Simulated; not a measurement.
The americium ion Am69+, configuration [Ne] 3s2 3p(up 3, down 3) 3d8.

All-electron calculation, scalar-relativistic Kohn-Sham, BLYP, spin-polarised, spherical densities, point nucleus; open shells are filled with parallel spins first (spin-orbit coupling, left out, can overturn this in heavy ions). Program: a radial shooting solver on a logarithmic mesh with Libxc functionals.

Energy parts (eV):
| part | energy |
|---|---|
| total | -698382.23 |
| kinetic | 855998.03 |
| electron-nucleus | -1638127.92 |
| Hartree | 92310.91 |
| exchange-correlation | -8563.25 |

Orbitals (lengths in bohr, moments of r in powers of bohr):
orbital,occ.,eigenvalue (eV),<r^2>,<1/r>
1s up,1,-130585.6,0.0002379,130.7
1s down,1,-130585.4,0.0002379,130.7
2s up,1,-28594.78,0.003519,30.89
2s down,1,-28583.97,0.003517,30.91
2p up,3,-24324.45,0.003200,25.26
2p down,3,-24314.98,0.003197,25.26
3s up,1,-10529.89,0.02147,11.69
3s down,1,-10515.96,0.02150,11.68
3p up,3,-9330.852,0.02289,10.12
3p down,3,-9317.467,0.02292,10.11
3d up,5,-8427.443,0.01864,9.356
3d down,3,-8410.895,0.01867,9.350

The highest occupied level is 3d down at -8410.9 eV. Summed over all electrons, <r^2> = 0.3563 bohr^2, which gives a Langevin (diamagnetic) susceptibility term of -0.282 x 10^-6 cm^3/mol. The density falls to 0.001 e/bohr^3 at r = 0.48 bohr.

Cost: the calculation behind this took 0.16 s of wall time on one thread (processor not recorded).
